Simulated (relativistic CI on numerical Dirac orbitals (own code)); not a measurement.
## One change at a time: Ts40+

Base calculation: Dirac-Coulomb-Breit CI, separate exchange-only KLI orbitals for each configuration, a model potential for QED, unscaled Slater integrals.

Configurations in the expansion (outside the closed core [Kr] 4d10 4f14): 5s²5p⁶5d⁹, 5s²5p⁶5d⁸5f, 5s²5p⁵5d¹⁰, 5s²5p⁶5d⁸6s, 5s²5p⁶5d⁸5g, 5s²5p⁵5d⁹5f, 5s5p⁶5d¹⁰, 5s²5p⁶5d⁷5f6s, 5s²5p⁶5d⁸6p, 5s²5p⁵5d⁹5g, 5s5p⁶5d⁹5f, 5s²5p⁶5d⁷6s6p, 5s²5p⁶5d⁸6d, 5s²5p⁵5d⁹6s, 5s²5p⁶5d⁷6s², 5s²5p⁶5d⁶5f6s², 5s²5p⁶5d⁶5g6s², 5s²5p⁵5d⁷5f6s². Double excitations out of closed p, d and f shells are left out; levels of such configurations are missing from the list, as are those of other unlisted configurations, and high levels can miss mixing partners.

The lowest level and the first level of each name with at least 55 % of one term (blank where a level has no safe partner in the second run):

| Level | Base (cm⁻¹) | Shift (cm⁻¹) |
| --- | --- | --- |
| 5s²5p⁶5d⁹ ²D5/2 | 0 | 0 |
| 5s²5p⁶5d⁹ ²D3/2 | 399134 | -2 |
| 5s²5p⁶5d⁸5f ⁴I°15/2 | 1904096 | +1414 |
| 5s²5p⁶5d⁸5f ⁴H°13/2 | 1920260 | +1414 |
| 5s²5p⁶5d⁸5f ⁴F°3/2 | 2168609 | +1413 |
| 5s²5p⁶5d⁸5f ⁴I°11/2 | 2204656 | +1414 |
| 5s²5p⁶5d⁸5f ²K°13/2 | 2223339 | +1415 |
| 5s²5p⁶5d⁸6s ⁴F9/2 | 2259918 | +9537 |
| 5s²5p⁶5d⁸6s ²F7/2 | 2282441 | +9533 |
| 5s²5p⁶5d⁸5f ²I°11/2 | 2283790 | +1415 |
| 5s²5p⁶5d⁸5f ⁴I°13/2 | 2303617 | +1415 |
| 5s²5p⁶5d⁸5f ²K°15/2 | 2324866 | +1415 |

At this charge energies of transitions that change n are usually good to better than 1 %, and those within a shell (Δn = 0) to a few per cent.

One thing was changed in a second run, which moved the levels as shown. Which?
A. configuration mixing switched off
B. Breit term removed
C. P86 correlation estimate
D. QED terms removed

C. P86 correlation estimate. A correlation estimate moves all levels of a configuration together before mixing; mixed levels move by a weighted share.

LS names give the leading component of a level, which can be under half, so a name can repeat, a term be missing and a line seem to break the LS rules.

Run times: two timed runs behind this needed 4.3 s of wall time each, on one thread of Arm Neoverse N1. The hosts were shared with other jobs, which can slow a run.
